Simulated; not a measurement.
Species: neutral plutonium. Configuration: [Rn] 5f6 7s2.

Method: Dirac Kohn-Sham, PBEsol, spin-unpolarised, spherical densities, point nucleus; open shells fill j = l - 1/2 first; computed with a radial shooting solver on a logarithmic mesh with Libxc functionals.

Energy parts (hartree):
| part | energy |
|---|---|
| total | -29684.9438 |
| kinetic | 36887.1347 |
| electron-nucleus | -77125.9624 |
| Hartree | 11045.1621 |
| exchange-correlation | -491.2782 |

Orbitals (lengths in bohr, moments of r in powers of bohr; r(max) is where P^2 peaks):
[
 {"orbital": "1s1/2", "occ.": "2", "eigenvalue (hartree)": "-4485.745", "r(max)": "0.007796"},
 {"orbital": "2s1/2", "occ.": "2", "eigenvalue (hartree)": "-844.5196", "r(max)": "0.04694"},
 {"orbital": "2p1/2", "occ.": "2", "eigenvalue (hartree)": "-814.6818", "r(max)": "0.03331"},
 {"orbital": "2p3/2", "occ.": "4", "eigenvalue (hartree)": "-658.0235", "r(max)": "0.04251"},
 {"orbital": "3s1/2", "occ.": "2", "eigenvalue (hartree)": "-214.5618", "r(max)": "0.1326"},
 {"orbital": "3p1/2", "occ.": "2", "eigenvalue (hartree)": "-201.0447", "r(max)": "0.1227"},
 {"orbital": "3p3/2", "occ.": "4", "eigenvalue (hartree)": "-164.7424", "r(max)": "0.1409"},
 {"orbital": "3d3/2", "occ.": "4", "eigenvalue (hartree)": "-143.6063", "r(max)": "0.1081"},
 {"orbital": "3d5/2", "occ.": "6", "eigenvalue (hartree)": "-136.3343", "r(max)": "0.1130"},
 {"orbital": "4s1/2", "occ.": "2", "eigenvalue (hartree)": "-55.26769", "r(max)": "0.2949"},
 {"orbital": "4p1/2", "occ.": "2", "eigenvalue (hartree)": "-49.15013", "r(max)": "0.2907"},
 {"orbital": "4p3/2", "occ.": "4", "eigenvalue (hartree)": "-39.57895", "r(max)": "0.3259"},
 {"orbital": "4d3/2", "occ.": "4", "eigenvalue (hartree)": "-29.91926", "r(max)": "0.3133"},
 {"orbital": "4d5/2", "occ.": "6", "eigenvalue (hartree)": "-28.17253", "r(max)": "0.3233"},
 {"orbital": "4f5/2", "occ.": "6", "eigenvalue (hartree)": "-15.45937", "r(max)": "0.2734"},
 {"orbital": "4f7/2", "occ.": "8", "eigenvalue (hartree)": "-14.99567", "r(max)": "0.2778"},
 {"orbital": "5s1/2", "occ.": "2", "eigenvalue (hartree)": "-12.30911", "r(max)": "0.6092"},
 {"orbital": "5p1/2", "occ.": "2", "eigenvalue (hartree)": "-9.89752", "r(max)": "0.6256"},
 {"orbital": "5p3/2", "occ.": "4", "eigenvalue (hartree)": "-7.56991", "r(max)": "0.6981"},
 {"orbital": "5d3/2", "occ.": "4", "eigenvalue (hartree)": "-4.05731", "r(max)": "0.7506"},
 {"orbital": "5d5/2", "occ.": "6", "eigenvalue (hartree)": "-3.71214", "r(max)": "0.7742"},
 {"orbital": "5f5/2", "occ.": "6", "eigenvalue (hartree)": "-0.07706", "r(max)": "0.9865"},
 {"orbital": "5f7/2", "occ.": "0", "eigenvalue (hartree)": "-0.04067", "r(max)": "1.008"},
 {"orbital": "6s1/2", "occ.": "2", "eigenvalue (hartree)": "-1.78250", "r(max)": "1.296"},
 {"orbital": "6p1/2", "occ.": "2", "eigenvalue (hartree)": "-1.09131", "r(max)": "1.416"},
 {"orbital": "6p3/2", "occ.": "4", "eigenvalue (hartree)": "-0.72986", "r(max)": "1.623"},
 {"orbital": "7s1/2", "occ.": "2", "eigenvalue (hartree)": "-0.14217", "r(max)": "3.495"}
]

The highest occupied level is 5f5/2 at -2.097 eV. Summed over all electrons, <r^2> = 97.78 bohr^2, which gives a Langevin (diamagnetic) susceptibility term of -77.4 x 10^-6 cm^3/mol.

Cost: the run behind this took 0.36 s (wall time) on one thread (processor not recorded).
